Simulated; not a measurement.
A set of 12 reactions (redistribution), with CCSD(T)/CBS values in kJ/mol:

```csv
reaction,ΔE
`SB1N[SiH2]1` + `[OH][Al]([OH])[Cl]` → `OB1N[SiH2]1` + `[OH][Al]([SH])[Cl]`,-11.6
`[Cl][GeH2][SeH]` + `O[SiH](F)[SiH2]Cl` → `O[SiH](F)[SeH]` + `Cl[SiH2][GeH2][Cl]`,-39.2
`CN(C)B(O)Br` + `BB` → `BB(O)Br` + `BN(C)C`,-35.0
`[CH3][Al]([NH2])[Cl]` + `C[O][SnH]([OH])[Br]` → `[CH3][Al]([NH2])[Br]` + `C[O][SnH]([OH])[Cl]`,14.4
`FC(F)(F)[O][GeH2][Cl]` + `Cl[SiH2][O][SnH3]` → `Cl[SiH2][O][GeH2][Cl]` + `FC(F)(F)[O][SnH3]`,-13.6
`O[SiH2][CH2][ZnH]` + `BOCF` → `FC[O][ZnH]` + `BC[SiH2]O`,58.9
`NB(Cl)Cl` + `[CH3][AlH][SiH2]F` → `NB(F)Cl` + `[CH3][AlH][SiH2]Cl`,-26.0
`FC([SiH3])[SiH2]S` + `[CH3][Sn][F]` → `F[SiH2]C(F)[SiH3]` + `[CH3][Sn][SH]`,-74.4
`[Cl][GeH2][SeH]` + `FB[SiH2]Cl` → `FB[SeH]` + `Cl[SiH2][GeH2][Cl]`,-60.6
`C[O][Ge][NH2]` + `CO[SiH](Cl)Cl` → `C[O][Ge][O]C` + `N[SiH](Cl)Cl`,22.7
`NBO[SiH2]Cl` + `C[S][SnH]([F])[F]` → `NBO[SiH2]F` + `C[S][SnH]([F])[Cl]`,-80.7
`NB[SiH2]N` + `C[SiH2]C(Cl)Cl` → `N[SiH2]C(Cl)Cl` + `C[SiH2]BN`,-13.8
```

Calculated with an electronic-structure code (gas phase, PBE0-D4/def2-TZVP geometries, no zero-point term in ΔE). CCSD(T)/CBS is the MP2 limit (def2-TZVPP, def2-QZVPP) plus CCSD(T) − MP2 in def2-TZVPP, frozen cores. This one scheme is used for every species. Functionals use def2-TZVPP. B3LYP here is the variant with VWN-RPA as its local correlation; programs differ in this. Elements past krypton have def2 core potentials. For Br, Ge, Se, Sn outer-core shells are correlated without core-valence functions, which leaves a few kJ/mol of doubt a bond. Scalar relativity is left out up to krypton. Each species was taken in one conformer, which may not be the lowest.

Task: Give the mean, mean absolute and largest difference (level minus CCSD(T)/CBS, kJ/mol) for: PBE-D4, PBE0-D4, B3LYP-D4, ωB97X-V, PBE, PBE0, MP2/def2-TZVPP, SCS-MP2/def2-TZVPP, CCSD/def2-TZVPP, CCSD(T)/def2-TZVPP, HF/def2-QZVPP, HF/CBS(def2), MP2/CBS(def2), CCSD/CBS(def2). (An estimate is asked.)

Result: Computed: 
| level | mean | mean absolute | largest |
| --- | --- | --- | --- |
| PBE-D4 | 0.7 | 4.2 | 11.1 |
| PBE0-D4 | 0.1 | 2.7 | -5.7 |
| B3LYP-D4 | 0.3 | 1.8 | 5.5 |
| ωB97X-V | 1.5 | 3.5 | 9.0 |
| PBE | 0.3 | 4.3 | 11.3 |
| PBE0 | -0.2 | 2.8 | -5.8 |
| MP2/def2-TZVPP | -0.3 | 2.1 | -6.2 |
| SCS-MP2/def2-TZVPP | 0.2 | 2.0 | -5.2 |
| CCSD/def2-TZVPP | -0.4 | 1.8 | -5.3 |
| CCSD(T)/def2-TZVPP | -0.3 | 1.5 | -4.1 |
| HF/def2-QZVPP | -1.4 | 7.1 | 16.6 |
| HF/CBS(def2) | -1.3 | 7.1 | 16.7 |
| MP2/CBS(def2) | 0.1 | 1.7 | 4.1 |
| CCSD/CBS(def2) | -0.1 | 1.1 | 2.6 |

The largest T1 diagnostic in the set is 0.016, for `FC[O][ZnH]` (customary mark 0.02).

CCSD(T)/CBS is a level of theory with its own doubt, and the functionals carry their triple-zeta basis error, so these figures describe this set and don't rank the functionals.

Wall times of runs on species here (5 to 13 atoms): PBE-D4/def2-TZVPP single point (46 runs), 0.8 to 7 s each on 2 to 4 threads, plus one NVIDIA H100 GPU for 2 of the runs; wB97X-V/def2-TZVPP single point (46 runs), 2.2 to 22 s each on 2 to 4 threads, plus one NVIDIA H100 GPU for 2 of the runs; CCSD(T)/def2-QZVPP single point (2 runs), 8.5 to 32 s each on one NVIDIA H100 GPU, with 2 threads; PBE0-D4/def2-TZVP vibrational analysis (33 runs), 17 s to 5.8 min each on 2 to 4 threads, plus one NVIDIA H100 GPU for one of the runs. They ran on various AMD EPYC, Arm Neoverse and Intel Xeon processors (where recorded). Some hosts and some GPUs were shared with other jobs. The program was a development build.
